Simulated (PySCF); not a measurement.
**Induced dipoles and field energies**

Species: RuCp(CO)2F, C7H5FO2Ru (singlet state).
Cartesian coordinates in Å at the PBE0-D3(BJ)/def2-SVP level; atoms count from 1:
```
atom  x, y, z in Å
Ru1   -0.088   -0.097   -0.758
C2    -1.221    0.108    1.182
C3    -0.158    1.076    1.107
C4     1.075    0.372    1.054
C5     0.787   -1.038    1.099
C6    -0.622   -1.178    1.176
H7    -2.287    0.321    1.246
H8    -0.275    2.158    1.125
H9     2.067    0.823    1.027
H10    1.514   -1.848    1.088
H11   -1.163   -2.122    1.137
C12    1.371   -0.142   -1.917
O13    2.306   -0.143   -2.578
C14   -0.925    1.198   -1.802
O15   -1.433    2.044   -2.383
F16   -0.981   -1.568   -1.737
```

Level: PBE0/def2-SVPD (PySCF); nuclei fixed, core orbitals frozen in the response. Permanent dipole (1.312, 1.875, 4.853) D (1 au = 2.5417 D). Static polarisability (au):

```
x   108.86  -8.55  -5.64
y    -8.55 100.48 -10.62
z    -5.64 -10.62 128.89
```

Only the terms in μ and α are kept: μ(F) = μ + αF and ΔE = −μ·F − ½ F·αF.

(1) What do fields of 0.411 V/Å (0.008 au) along the six axis directions do?

(2) For the field (0.0048, -0.0024, 0.0032) au, what is the induced dipole, and what angle does it make with the field?

(3) Which field along μ doubles the dipole in that direction (linear response)?

(4) What field makes μF equal to kT at 400 K?

(5) A unit point charge sits 15 Å away. Estimate the induction energy −αe²/2R⁴ with the mean polarisability, treating the molecule as a point.

Results:

(1) 
```tsv
field along	induced x (D)	induced y (D)	induced z (D)	total size (D)	−μ·F (kJ/mol)	−½F·αF (kJ/mol)
+x	2.214	-0.174	-0.115	6.146	-10.842	-9.146
−x	-2.214	0.174	0.115	5.449	+10.842	-9.146
+y	-0.174	2.043	-0.216	6.177	-15.494	-8.442
−y	0.174	-2.043	0.216	5.285	+15.494	-8.442
+z	-0.115	-0.216	2.621	7.749	-40.103	-10.829
−z	0.115	0.216	-2.621	3.375	+40.103	-10.829
```

(2) αF = (1.334, -0.804, 1.044) D, at 4.9° to the field. The polarisability along this direction, F·αF/F², is 117.66 au, against a mean of 112.74 au.

(3) The polarisability along the dipole is 113.55 au, so F = 2.1110 au / 113.55 au = 0.0186 au = 0.96 V/Å; higher-order terms are ignored.

(4) kT = 1.2667 × 10⁻³ Eh, so F = 0.0006 au = 3.09 MV/cm.

(5) R = 28.35 bohr, so the energy is −112.7/(2 × 28.35⁴) Eh = -0.229 kJ/mol. The charge–dipole term at its most favourable orientation, −μe/R², is -6.9 kJ/mol.

Geometry: PBE0-D3(BJ)/def2-SVP; no solvent, vibrations or thermal averaging. Atoms past krypton carry effective core potentials; spin–orbit coupling is left out.

The run behind these numbers computed excited states and ΔSCF ions as well. On an Intel Xeon at 2.50 GHz with one thread, no GPU, shared host, this took 27 min wall, 25 min CPU (with the writing of density and orbital grids) and 1.5 GiB of memory at its peak.
